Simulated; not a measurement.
Results of a calculation; reference values are marked as such.
Exchange energies: the exact (Fock) value of the Kohn-Sham orbitals and density-functional approximations, in hartree. Species: B2+ [He] 2s1; Ac+ [Rn] 7s2; Bi4+ [Xe] 4f14 5d10 6s1. Code: a radial shooting solver on a logarithmic mesh with Libxc functionals. Model: non-relativistic Kohn-Sham, r2SCAN, spin-polarised, spherical densities, point nucleus; meta-GGA in the generalised Kohn-Sham scheme. Every spin shell is full or empty, so the densities are truly spherical. Functionals are evaluated on that one density, not self-consistently.

| functional | B2+ | Ac+ | Bi4+ |
|---|---|---|---|
| exact | -3.22623 | -408.210 | -365.182 |
| LDA | -2.7941 | -393.19 | -351.36 |
| revPBE | -3.2270 | -406.97 | -364.12 |
| PW86 | -3.2398 | -406.32 | -363.58 |
| WC | -3.1183 | -405.60 | -362.80 |
| SOGGA | -3.0388 | -400.95 | -358.55 |
| B86b | -3.2130 | -408.00 | -365.04 |
| APBE | -3.2343 | -408.95 | -365.91 |
| MS2 | -3.2403 | -405.31 | -362.64 |
| Tao-Mo | -3.2420 | -404.64 | -362.03 |
| TASK | -3.1827 | -400.85 | -358.61 |

Time and hardware: 3 timed runs behind this needed 0.14 to 0.44 s of wall time each, on one thread (processor not recorded).
